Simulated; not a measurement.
Sb I, 51 electrons, occupied as [Kr] 4d10 5s2 5p3.

Method: scalar-relativistic Kohn-Sham, LDA (Slater exchange, Perdew-Zunger correlation), spin-polarised, spherical densities, point nucleus; open shells are filled with parallel spins first (spin-orbit coupling, left out, can overturn this in heavy ions); computed with a radial shooting solver on a logarithmic mesh with Libxc functionals.

Energy parts (Ry):
total: -12952.01503
kinetic: 13543.14921
electron-nucleus: -31336.90321
Hartree: 5170.98796
exchange-correlation: -329.24898

Orbitals (lengths in bohr, moments of r in powers of bohr; r(max) is where P^2 peaks):
orbital  occ.  eigenvalue (Ry)   r(max)      <r>   <1/r>
1s up       1        -2224.850  0.01837  0.02845   54.27
1s down     1        -2224.845  0.01837  0.02845   54.27
2s up       1        -338.6117   0.1038   0.1227   12.40
2s down     1        -338.6093   0.1038   0.1227   12.40
2p up       3        -304.1670  0.08306   0.1072   11.91
2p down     3        -304.1632  0.08306   0.1072   11.91
3s up       1        -66.33491   0.3003   0.3311   4.415
3s down     1        -66.33059   0.3003   0.3311   4.416
3p up       3        -55.10586   0.2937   0.3292   4.205
3p down     3        -55.10114   0.2937   0.3292   4.205
3d up       5        -37.91904   0.2440   0.3057   3.975
3d down     5        -37.91467   0.2440   0.3056   3.975
4s up       1        -10.90171   0.7221   0.7908   1.762
4s down     1        -10.89233   0.7222   0.7906   1.762
4p up       3         -7.45610   0.7618   0.8528   1.604
4p down     3         -7.44539   0.7618   0.8521   1.604
4d up       5         -2.45980   0.8471    1.035   1.291
4d down     5         -2.43884   0.8465    1.029   1.297
5s up       1         -0.99735    1.895    2.221  0.5831
5s down     1         -0.88786    1.873    2.210  0.5892
5p up       3         -0.40429    2.330    2.871  0.4469
5p down     0         -0.29253    2.321    2.970  0.4378
6s up       0         -0.03987    5.952    7.443  0.1728
6s down     0         -0.01970    6.743    8.988  0.1436

The highest occupied level is 5p up at -5.501 eV. Spin moment in Bohr magnetons: 3. The density falls to 0.001 e/bohr^3 at r = 4.67 bohr.

Run on one thread of a shared host, so times are rough (Arm Neoverse V2): 0.21 s of CPU time, 0.21 s wall, 12 iterations on 2728 mesh points.
